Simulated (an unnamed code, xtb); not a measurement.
## Isomers of C5H5BClN in order of energy

8 gas-phase structures of C5H5BClN, from a drawn sample of its isomers (lower ones may exist). Each was relaxed with GFN2-xTB:

A. `Bc1ccnc(Cl)c1`, a singlet
B. `Bc1cccc(Cl)n1`, a singlet
C. `Bc1ncccc1Cl`, a singlet
D. `Bc1cc(Cl)ccn1`, a singlet
E. `Bc1ccc(Cl)cn1`, a singlet
F. `Bc1ccncc1Cl`, a singlet
G. `Bc1ccc(Cl)nc1`, a singlet
H. `Bc1cncc(Cl)c1`, a singlet

Problem. Which do you expect lowest at r2SCAN-D4/def2-SVP, and how would the others follow?

Solution. Calculated order at r2SCAN-D4/def2-SVP: G (0.000), A (0.140), H (0.167), B (0.205), F (0.252), E (0.293), D (0.306), C (0.356) eV. Less than 1 kcal/mol parts A and H; H and B; F and E; E and D, so the order within those pairs means little.

Energies above the lowest of each column, in eV; the last columns are at B3LYP-D3(BJ)/def2-SVP geometries and were run for some of them only (a dash: not run or not comparable):

```csv
structure,GFN2-xTB,HF/STO-3G,r2SCAN-D4/def2-SVP,B3LYP-D3(BJ)/def2-SVP,CCSD(T)/def2-SVP + ΔMP2/def2-TZVPP
G,0.000,0.000,0.000,0.000,0.000
A,0.069,0.059,0.140,0.131,0.114
H,0.073,0.058,0.167,0.144,0.108
B,0.124,0.088,0.205,0.191,0.172
F,0.132,0.158,0.252,–,–
E,0.164,0.161,0.293,–,–
D,0.148,0.135,0.306,–,–
C,0.191,0.216,0.356,–,–
```

Every level run on G puts it lowest or level with the lowest. CCSD(T)/def2-SVP + ΔMP2/def2-TZVPP orders those it was run on as G (0.000), H (0.108), A (0.114), B (0.172) eV. Less than 1 kcal/mol parts H and A, so the order within that pair means little. Some further structures that were screened fall inside this span and aren't listed. Flexible structures stand in one conformer each, not always the lowest. Frequencies (GFN2-xTB) were run for A, B, G, H alone. ΔMP2 is the change of the MP2 energy from the smaller to the larger basis.

Over these structures GFN2-xTB departs from r2SCAN-D4/def2-SVP by 0.041 eV on average once a common shift is removed. The r2SCAN-D4/def2-SVP energy: about 1.7 s on a shared host (unnamed code).

Hardware used for the timed runs behind this: 2 threads of Intel Xeon 6975P-C (Granite Rapids). The machines were shared with other jobs. The unnamed code was a development build.
